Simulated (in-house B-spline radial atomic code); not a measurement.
Atomic self-consistent-field run: Ra VII (Ra6+). Level of theory: scalar-relativistic (X2C) LDA VWN5, spin-polarised, spherical fractional occupations, Fermi nucleus of rms radius 5.7211 fm; calculated with a radial B-spline atomic code at the basis-set limit.

Command:
```bash
python run_scf.py task.json out
```
Settings (nuclear radius in fm, mass in u):
```
Z                88
configuration    [Xe] 4f14 5d10 6s2 6p2
hamiltonian      x2c
method           lda,vwn
spin_polarised   True
nucleus          fermi
rms_radius       5.7211
atomic_mass      226.02541
speed_of_light   137.035999084
```

Output (hartree, bohr):
```
 radial grid: 68 intervals, B-splines of order 8, outer radius 28.6567 bohr

 iter        energy (Eh)    residual
    1      -24950.377235    1.19e+00
    2      -24956.992695    3.56e-01
    3      -24959.059095    8.46e-02
    4      -24959.173319    2.53e-02
    5      -24959.184200    1.03e-02
    6      -24959.186036    1.04e-03
    7      -24959.186047    3.99e-04
    8      -24959.186050    6.83e-06
    9      -24959.186050    5.02e-07

 total energy                    -24959.18605
 kinetic                           29895.8005
 electron-nucleus                 -63676.3113
 Hartree                            9252.4459
 exchange-correlation               -431.1211

 orbital      occ     eigenvalue          <r>       <r^2>       <1/r>       r_max
 1s up      1.000     -3809.9779    0.0136634 0.000267681     129.316    0.007739
 1s down    1.000     -3809.9745    0.0136634 0.000267681     129.316    0.007739
 2s up      1.000      -702.0606    0.0602747  0.00437501     30.7532     0.05149
 2s down    1.000      -702.0588    0.0602747    0.004375     30.7532     0.05149
 2p up      3.000      -596.5024    0.0556305  0.00380752     23.3391     0.04284
 2p down    3.000      -596.4998    0.0556306  0.00380753      23.339     0.04284
 3s up      1.000      -176.0147     0.157343   0.0284828     10.9194      0.1462
 3s down    1.000      -176.0126     0.157343   0.0284828     10.9194      0.1462
 3p up      3.000      -146.1843     0.160073   0.0298421     8.98398      0.1471
 3p down    3.000      -146.1820     0.160073    0.029842     8.98397      0.1471
 3d up      5.000      -116.6192     0.146237   0.0250167      8.1932      0.1203
 3d down    5.000      -116.6170     0.146237   0.0250166      8.1932      0.1203
 4s up      1.000       -44.9852     0.344122     0.13384     4.58299      0.3267
 4s down    1.000       -44.9820     0.344116    0.133835     4.58302      0.3267
 4p up      3.000       -35.1492     0.367598    0.153663     3.88417      0.3458
 4p down    3.000       -35.1457     0.367586    0.153651     3.88427      0.3458
 4d up      5.000       -24.1189     0.384521    0.170416     3.45308      0.3508
 4d down    5.000       -24.1151     0.384497    0.170393     3.45326      0.3508
 5s up      1.000       -11.2706     0.731375    0.598374     1.96872      0.6892
 5s down    1.000       -11.2623     0.731225    0.598048     1.96894      0.6893
 5p up      3.000        -8.2928     0.821194    0.757484      1.6596      0.7626
 5p down    3.000        -8.2831     0.820491    0.755939     1.66069      0.7626
 4f up      7.000       -12.4327     0.387832     0.17732     3.08614      0.3077
 4f down    7.000       -12.4288     0.387784     0.17727     3.08642      0.3077
 5d up      5.000        -4.9139     0.986664     1.10591     1.33679      0.8803
 5d down    5.000        -4.8968     0.982867     1.09656     1.34147      0.8795
 6s up      1.000        -3.5196      1.57827     2.76357    0.845784        1.48
 6s down    1.000        -3.4589      1.57137     2.74241    0.851926       1.472
 6p up      2.000        -2.7348      1.83094     3.72093    0.709064       1.715

 Slater integrals (Eh)
   F0(6s up,6s up)               0.568889
   F0(6s up,6s down)             0.570117
   F0(6s up,6p up)               0.523483
   G1(6s up,6p up)               0.338305
   F0(6s down,6s down)           0.571361
   F0(6s down,6p up)             0.524318
   F0(6p up,6p up)               0.490409
   F2(6p up,6p up)               0.271766
```


One-electron X2C: radii and densities carry no picture-change correction, so inner-shell <1/r> comes out high (for 1s by about 2 % at Z = 33, 5 % at 54, 10 % at 75, 30 % at 118) and <r> low.

A run of the calculation behind this needed 0.19 s of wall time on one thread (processor not recorded).
